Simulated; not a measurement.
Polarisabilities and homonuclear dispersion coefficients (atomic units). All-electron calculation, scalar-relativistic Kohn-Sham, LDA (Slater exchange, Perdew-Wang correlation), spin-polarised, spherical densities, finite nucleus; open shells are filled with parallel spins first (spin-orbit coupling, left out, can overturn this in heavy ions); Fermi nuclear charge, rms radius of each element as measured or else 0.836 A^(1/3) + 0.57 fm. Program: a radial shooting solver on a logarithmic mesh with Libxc functionals. Response by self-consistent Sternheimer equations with the Hartree and adiabatic LDA kernel, the relativistic mass of each level held fixed and spin-orbit coupling left out. For heavy and open-shell atoms this level of theory can miss by tens of per cent. "Uncoupled" leaves out the induced potential. Quadrupole and octupole values are given only where no p, d or f shell is open.

species	configuration	alpha1 (bohr^3)	alpha1, uncoupled	alpha2 (bohr^5)	alpha3 (bohr^7)	C6	C8	recommended alpha1
C	[He] 2s2 2p2	13.38	17.91	-	-	54.13	-	11.3 +/- 0.4
Zr3+	[Kr] 4d1	5.661	8.133	-	-	23.49	-	-
Co2+	[Ar] 3d7	3.799	4.755	-	-	10.92	-	-
Ga3+	[Ar] 3d10	1.491	1.839	3.170	8.620	3.351	28.57	-
Mo	[Kr] 4d5 5s1	71.31	124.1	-	-	742.2	-	87 +/- 6
W	[Xe] 4f14 5d4 6s2	66.49	136.6	-	-	803.6	-	68 +/- 15
Ac	[Rn] 6d1 7s2	183.3	374.1	-	-	3362	-	203 +/- 12

Recommended values: Schwerdtfeger and Nagle, table of static dipole polarisabilities (2023 update), measured or computed.

Timing: 7 timed runs behind this needed 0.26 to 2.5 s of wall time each (median 1 s), on one thread (processor not recorded).
